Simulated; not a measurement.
U78+, 14 electrons, occupied as [Ne] 3s2 3p2.

Method: Dirac Kohn-Sham, PBE, spin-unpolarised, spherical densities, point nucleus; open shells are shared between the two j in proportion to 2j + 1; computed with a radial shooting solver on a logarithmic mesh with Libxc functionals.

Energy parts (hartree):
| part | energy |
|---|---|
| total | -19876.3361 |
| kinetic | 25783.4990 |
| electron-nucleus | -46942.2535 |
| Hartree | 1495.2686 |
| exchange-correlation | -212.8503 |

Orbitals (lengths in bohr, moments of r in powers of bohr; r(90%) holds 90 % of the orbital's charge):
| orbital | occ. | eigenvalue (hartree) | r(90%) | <r^4> | <r^2> |
|---|---|---|---|---|---|
| 1s1/2 | 2 | -4532.834 | 0.0252 | 1.947e-07 | 0.0002610 |
| 2s1/2 | 2 | -1058.201 | 0.0883 | 0.00002511 | 0.003764 |
| 2p1/2 | 2 | -1033.206 | 0.0764 | 0.00001428 | 0.002588 |
| 2p3/2 | 4 | -889.0137 | 0.0893 | 0.00002643 | 0.003692 |
| 3s1/2 | 2 | -427.2568 | 0.201 | 0.0006935 | 0.02162 |
| 3p1/2 | 0.666667 | -418.2396 | 0.192 | 0.0005649 | 0.01907 |
| 3p3/2 | 1.33333 | -378.8886 | 0.212 | 0.0008423 | 0.02354 |

The highest occupied level is 3p3/2 at -10310.1 eV. Summed over all electrons, <r^2> = 0.1153 bohr^2, which gives a Langevin (diamagnetic) susceptibility term of -0.0913 x 10^-6 cm^3/mol. For comparison, the ionisation energy in NIST's Atomic Spectra Database is 11410 eV (theoretical). In exact Kohn-Sham theory the highest level is minus the ionisation energy; the functional's error, spin-orbit coupling or QED terms that a run lacks, the filling of open shells and the uncertainty of a tabulated value can all part the two. The density falls to 0.001 e/bohr^3 at r = 0.44 bohr.

Beside tabulated values, note that spin-unpolarised runs miss the spin-polarisation part of the exchange energy of open shells.

Cost: the run behind this took 0.05 s of wall time on one thread (processor not recorded).
